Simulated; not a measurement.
Coupled-cluster diagnostics for VSe₂.

Geometry of the doublet (PBE-D4/def2-TZVP):

```xyz
3

V    -0.021   -1.044   -0.868
Se   -1.169    0.589    0.383
Se    1.190    0.456    0.485
```

Correlated methods freeze 23 core orbitals; core or outer-core shells of V, Se are correlated, in sets that lack core-valence functions. Another isomer (doublet) lies 0.85 eV lower at PBE0-D4/def2-TZVP; other spin states weren't run for this one.

Estimate the CCSD(T) correlation energy, the shares of MP2 and (T), T1 and the reference's ⟨S²⟩ for: charge 0, doublet, own geometry in def2-SVP; and the rough time on 2 threads of AMD EPYC 7R43 on a shared host.


```json
{"state": "charge 0, doublet, own geometry", "basis": "def2-SVP", "correlation (eV)": "-20.232", "MP2 share (%)": "90.3", "(T) share (%)": "5.0", "T1": "0.040", "⟨S²⟩ (pure)": "1.73 (0.75)", "wall time": "61 s", "remarks": "flagged by the program, spin-contaminated"}
```
Customary marks for T1 are 0.02 (closed shells), 0.045 (open shells) and about 0.05 (3d metals). T1 exceeds 0.02 in 1 of 1 rows and 0.045 in 0; the higher it lies, the less the single-reference result can be trusted.
